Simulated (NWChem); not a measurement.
# AlH4SO2F; SMILES of its parts S.[OH][Al]([F])[OH]

```xyz
9

Al     0.1067    -0.5897     0.1291
F     -1.0743    -0.7006    -1.0581
O     -0.4071    -0.4881     1.7659
H     -0.2953    -1.2084     2.3881
O      1.6432    -1.2544    -0.1968
H      1.9175    -1.5311    -1.0718
S      0.2086     1.9330     0.0530
H     -1.0060     1.9817    -0.5398
H     -0.3118     1.8141     1.2996
```
Atoms are numbered in this order, from 1.

The geometry was optimised at PBE0/def2-SVP.

**Question.** Give the principal values of the shielding tensors (ppm) of Al1, F2, O3, O5, S7 from BHandHLYP/pcSseg-1, GIAO (NWChem), with their diamagnetic and paramagnetic parts as GIAO splits them.

**Answer.** 
```json
[
 {"atom": "Al1", "σ11": "437.8", "σ22": "509.1", "σ33": "556.4", "isotropic": "501.1", "diamagnetic": "793.1", "paramagnetic": "-292.0"},
 {"atom": "F2", "σ11": "313.1", "σ22": "332.2", "σ33": "435.2", "isotropic": "360.2", "diamagnetic": "472.6", "paramagnetic": "-112.4"},
 {"atom": "O3", "σ11": "283.4", "σ22": "309.6", "σ33": "359.7", "isotropic": "317.6", "diamagnetic": "390.4", "paramagnetic": "-72.9"},
 {"atom": "O5", "σ11": "301.8", "σ22": "313.2", "σ33": "354.5", "isotropic": "323.2", "diamagnetic": "389.7", "paramagnetic": "-66.5"},
 {"atom": "S7", "σ11": "567.1", "σ22": "656.0", "σ33": "810.5", "isotropic": "677.9", "diamagnetic": "1056.9", "paramagnetic": "-379.1"}
]
```
